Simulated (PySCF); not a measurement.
C$_{5}$H$_{9}$O$_{2}$, charge -1, singlet, at a GFN2-xTB geometry (a state made from the parent by changing its charge) (in this run its highest filled SCF level lies above zero, so its values depend strongly on the basis, on diffuse functions most of all); MP2/STO-3G (PySCF).

Input for PySCF:
```python
from pyscf import gto, scf, mp

mol = gto.M(
    atom='''
C     0.658972    1.241133    1.025878
C     0.401553   -0.103413    0.345213
C    -0.061725   -1.121599    1.382339
C     1.667630   -0.582565   -0.355058
C    -0.783737    0.150388   -0.716912
O    -1.912527    0.250456   -0.219463
O    -0.440211    0.247853   -1.900228
H     0.995254    1.973792    0.293020
H     1.420546    1.156534    1.809133
H    -0.264437    1.604801    1.473550
H     0.633259   -1.181490    2.225958
H    -1.044047   -0.828808    1.748291
H    -0.148788   -2.110595    0.932906
H     1.904510    0.091085   -1.175646
H     1.514810   -1.575521   -0.775381
H     2.514646   -0.619932    0.336936
''',
    basis='sto-3g',
    charge=-1,
    spin=0,
    verbose=4,
)

mf = scf.RHF(mol)
mf.kernel()

pt = mp.MP2(mf)
pt.kernel()
print('E(MP2) = %.10f' % pt.e_tot)
mf.analyze()
```

It wrote (shortened):

```
PySCF version 2.14.0

[INPUT] verbose = 4
[INPUT] num. atoms = 16
[INPUT] num. electrons = 56
[INPUT] charge = -1
[INPUT] spin (= nelec alpha-beta = 2S) = 0
[INPUT] symmetry False subgroup None
[INPUT] Mole.unit = angstrom
[INPUT] Symbol           X                Y                Z      unit          X                Y                Z       unit  Magmom
[...]
nuclear repulsion = 317.77332718575
number of shells = 30
number of NR pGTOs = 132
number of NR cGTOs = 44
basis = sto-3g
ecp = {}

******** <class 'pyscf.scf.hf.RHF'> ********
method = RHF
initial guess = minao
damping factor = 0
level_shift factor = 0
DIIS = <class 'pyscf.scf.diis.CDIIS'>
diis_start_cycle = 1
diis_space = 8
diis_damp = 0
SCF conv_tol = 1e-09
SCF conv_tol_grad = None
SCF max_cycles = 50
direct_scf = True
direct_scf_tol = 1e-13
Set gradient conv threshold to 3.16228e-05
Initial guess from minao.
init E= -341.216983694344
[...]
cycle= 1 E= -339.576044610127  delta_E= 1.64  |g|= 0.764  |ddm|= 4.91
[...]
cycle= 2 E= -339.754517007636  delta_E= -0.178  |g|= 0.347  |ddm|=  1.4
[...]
cycle= 3 E= -339.787020838544  delta_E= -0.0325  |g|= 0.0517  |ddm|= 0.428
[...]
cycle= 4 E= -339.788510219431  delta_E= -0.00149  |g|= 0.0104  |ddm|= 0.116
[...]
cycle= 5 E= -339.788567823216  delta_E= -5.76e-05  |g|= 0.00278  |ddm|= 0.0209
[...]
cycle= 6 E= -339.788572209403  delta_E= -4.39e-06  |g|= 0.000604  |ddm|= 0.00551
[...]
cycle= 7 E= -339.788572460154  delta_E= -2.51e-07  |g|= 0.000158  |ddm|= 0.0014
[...]
cycle= 8 E= -339.788572478243  delta_E= -1.81e-08  |g|= 5.02e-05  |ddm|= 0.000419
[...]
cycle= 9 E= -339.788572479898  delta_E= -1.66e-09  |g|= 1.69e-05  |ddm|= 0.000137
[...]
cycle= 10 E= -339.788572480101  delta_E= -2.02e-10  |g|= 5.68e-06  |ddm|= 4.44e-05
[...]
Extra cycle  E= -339.78857248013  delta_E= -2.91e-11  |g|= 3.18e-06  |ddm|= 1.39e-05
converged SCF energy = -339.78857248013

******** <class 'pyscf.mp.mp2.RMP2'> ********
nocc = 28, nmo = 44
E(RMP2) = -340.146556357452  E_corr = -0.357983877322015
E(SCS-RMP2) = -340.166430701421  E_corr = -0.377858221291525
E_corr(same-spin) = -0.0596797286479539
E_corr(oppo-spin) = -0.298304148674061
E(MP2) = -340.1465563575
**** SCF Summaries ****
Total Energy =                        -339.788572480129687
Nuclear Repulsion Energy =             317.773327185749622
One-electron Energy =                -1111.006013996691536
Two-electron Energy =                  453.444114330812170
Two-electron Coulomb Energy =          499.903374193481682
DFT Exchange-Correlation Energy =      -46.459259862669512
HOMO-LUMO gap [eV] =                    16.354103130899617
**** MO energy ****
[...]
 ** Mulliken pop on meta-lowdin orthogonal AOs  **
 ** Mulliken pop  **
 ** Mulliken atomic charges  **
charge of    0C =     -0.10362
charge of    1C =     -0.01013
charge of    2C =     -0.10615
charge of    3C =     -0.10408
charge of    4C =      0.16212
charge of    5O =     -0.47744
charge of    6O =     -0.47226
charge of    7H =      0.01567
charge of    8H =     -0.00427
charge of    9H =      0.02335
charge of   10H =     -0.00486
charge of   11H =      0.03278
charge of   12H =      0.01086
charge of   13H =      0.02908
charge of   14H =      0.01407
charge of   15H =     -0.00512

WARN: System has nonzero charge -1; the dipole moment is origin-dependent.
Location of origin: [0. 0. 0.]

Dipole moment(X, Y, Z, Debye):  4.32857, -0.85877,  3.92579
```
